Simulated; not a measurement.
Reactions of CH₅BClNO, SMILES `NCB(O)Cl`.

Isolated molecules relaxed with PBE0-D4/def2-TZVP; ΔE leaves out vibrations. CBS: MP2 limit from def2 TZ/QZ plus the TZ coupled-cluster correction, frozen cores. This one scheme is used for every species. Double bonds are as drawn, so ΔE can hold a change between cis and trans. DFT in def2-TZVPP. For Sc, Se outer-core shells are correlated without core-valence functions, which leaves a few kJ/mol of doubt a bond. Scalar relativity is left out up to krypton. Each species was taken in one conformer, which may not be the lowest.

```
                                                         reaction  B2PLYP (kJ/mol)  CCSD/CBS(def2) (kJ/mol)  r2SCAN-D4 (kJ/mol)
`NCB(O)Cl` + `O[Si]1([SeH])CN1` → `NCB(O)[SeH]` + `O[Si]1(Cl)CN1`               -4                       -4                  -5
                `NCB(O)Cl` + `O[SiH3]` → `OB(Cl)O[SiH3]` + CH₃NH₂             -136                     -133                -132
                  `NCB(O)Cl` + `N/C=C\F` → `NCB(N)O` + `F/C=C/Cl`              -10                       -9                  -5
                      `NCB(O)Cl` + `CCCCl` → `OB(Cl)CCl` + `CCCN`              -14                      -12                 -14
              `NCB(O)Cl` + `C[SiH2]SP` → `C[SiH2]B(O)Cl` + `NCSP`              107                      113                 104
                          `NCB(O)Cl` + `BNC` → `BN(C)CN` + `OBCl`               35                       38                  36
                `NCB(O)Cl` + `NCO[SiH3]` → `NCBO` + `NCO[SiH2]Cl`              -38                      -38                 -36
                    `NCB(O)Cl` + `C[Si]C` → `CB(Cl)CN` + `C[Si]O`              -24                      -22                 -23
`NCB(O)Cl` + `[CH3][Sc]([F])[F]` → `CB(O)CN` + `[F][Sc]([F])[Cl]`             -152                     -146                -152
                         `NCB(O)Cl` + CH₃OH → `COB(O)Cl` + CH₃NH₂             -136                     -132                -134
```

(1) Give the CCSD(T)/CBS values in the same order. (Estimate.)

Largest T1 diagnostic: 0.016, for `[F][Sc]([F])[Cl]`.

Answers

(1) The calculation gave: -5, -131, -10, -13, 110, 35, -39, -22, -145, -130 kJ/mol.

Wall-clock times of runs on species here (4 to 14 atoms): PBE0-D4/def2-TZVPP single point (30 runs), 0.85 to 5.5 s each on 2 to 4 threads; r2SCAN-D4/def2-TZVPP single point (30 runs), 1.5 to 11 s each on 2 to 4 threads; PBE0-D4/def2-TZVP relaxation (30 runs), 4.4 to 78 s each on 2 to 4 threads, plus one NVIDIA H100 GPU for one of the runs; CCSD(T)/def2-TZVPP single point (30 runs), 4.6 s to 7.6 min each on 2 to 4 threads, plus one NVIDIA H100 GPU for 2 of the runs; PBE0-D4/def2-TZVP vibrational analysis (21 runs), 22 s to 3.5 min each on 2 to 4 threads. They ran on various AMD EPYC, Arm Neoverse and Intel Xeon processors (where recorded). Some hosts and some GPUs were shared, and the program was a development build.
